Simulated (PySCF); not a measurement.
Trend along the halogens: MC cations

CCSD(T) with double-zeta basis sets in PySCF, for the lowest determinant that a PBE0 search found; no spin–orbit coupling. De refers to high-spin ground-configuration atoms (the charge goes to the atom of lower measured ionisation energy or higher electron affinity, which is not always the lowest computed limit).

```csv
M,basis,"reference, frozen orbitals",charged atom,state (unpaired electrons),Re (Å),ωe (cm⁻¹),De (eV)
F,aug-cc-pVDZ,"RHF, 2",C+,singlet (closed shell),1.178,1685,7.20
Cl,cc-pVDZ/cc-pV(D+d)Z,"RHF, 6",C+,singlet (closed shell),1.557,1184,6.22
Br,cc-pVDZ/cc-pVDZ-PP,"RHF, 5",C+,singlet (closed shell),1.719,957,5.76
I,aug-cc-pVDZ/aug-cc-pVDZ-PP,"RHF, 5",I+,singlet (closed shell),1.945,790,4.63
At,cc-pVDZ-PP/cc-pVDZ,"RHF, 5",At+,singlet (closed shell),2.044,713,n/a
```

The shortest bond is that of CF⁺ (1.178 Å), the longest that of AtC⁺ (2.044 Å).

The rows differ in basis set, which adds steps of its own.

Down a group the atoms grow and get heavier, so bonds lengthen and wavenumbers fall; this series shows no clear exception.

Correlated steps freeze the inner cores (2 to 6 orbitals); shallow outer-core shells are correlated. Correlated levels converge slowly with the basis: in double zeta they bind strong bonds too weakly, by up to about 1 eV, and carry superposition errors of some tenths. Spin–orbit coupling is left out, which matters for elements this heavy, above all for dissociation energies. For an ion De counts to the pair picked by the measured ionisation energies or electron affinities, which need not be the lowest pair at this level. Where the molecule has an RHF reference, its open-shell atoms are computed with UHF. The CCSD T1 diagnostic is raised in AtC⁺, CBr⁺, CCl⁺, CF⁺, CI⁺, a sign that a single reference may not be enough there.
